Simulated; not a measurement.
The numbers below are computed, except where a source is named.
Task: The rutherfordium ion Rf2+, [Rn] 5f14 7s2. Level of theory: non-relativistic Kohn-Sham, exchange-only B88, spin-polarised, spherical densities, point nucleus (a radial shooting solver on a logarithmic mesh with Libxc functionals). Every spin shell is full or empty, so the densities are truly spherical. Functionals are evaluated on that one density, not self-consistently. Rank these exchange functionals by their error against the exact value of the orbitals, and give that value: LDA, revPBE, PW91, B86b, G96, APBE, TPSS, r2SCAN, Tao-Mo, TASK, MVS.

Result: Exact: -527.408 hartree. From best to worst, with 100 (|E| - |E exact|)/|E exact| (equal figures are ties): B86b 0.00, MVS +0.04, PW91 +0.06, APBE +0.22, r2SCAN -0.22, revPBE -0.23, TPSS -0.46, G96 +0.50, Tao-Mo -0.80, TASK -1.63, LDA -3.35.

Cost: the run behind this took 0.39 s of wall time on one thread (processor not recorded).
